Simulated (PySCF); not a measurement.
Ionisation energy of Cm(82+) by level of theory

Cm(82+) [Ne] 3s2 3p2 [3p1/2^2, M_J = 0] → Cm(83+) [Ne] 3s2 3p1 [3p1/2^1, M_J = 1/2], as a difference of total energies. All numbers are calculated (PySCF 2.14, the two-component X2C-1e Hamiltonian, in an uncontracted even-tempered set (17 s from 35 bohr⁻², ratio 2.4; 15 p from 45 bohr⁻², ratio 2.4; 4 d from 150 bohr⁻², ratio 2.6; 4 f from 220 bohr⁻², ratio 2.6)). Correlated levels: 1s2 frozen; the 50 highest virtual spinors dropped. "Screened" scales the spin-orbit matrix elements by Boettger's factors to mimic the two-electron term; Breit and QED terms are absent.

```tsv
method	ionisation energy (eV)
GHF (spin-free)	11815.7
GMP2 (spin-free)	11816.7
GHF (screened spin-orbit)	12760.3
GMP2 (screened spin-orbit)	12762.1
```

Breit and QED terms and the two-electron picture change are absent.

The spin-free rows relax to the high-spin LS determinant and lack the spin-orbit shift.

The labels give the starting determinants; with spin-orbit coupling the two ends relaxed to ⟨J²⟩ = 0.00, ⟨L²⟩ = 1.39, ⟨S²⟩ = 1.39 and ⟨J²⟩ = 0.75, ⟨L²⟩ = 2.09, ⟨S²⟩ = 0.84.

For comparison: 12740 ± 170 eV (theoretical estimate listed by NIST; NIST Atomic Spectra Database, ionization energies).
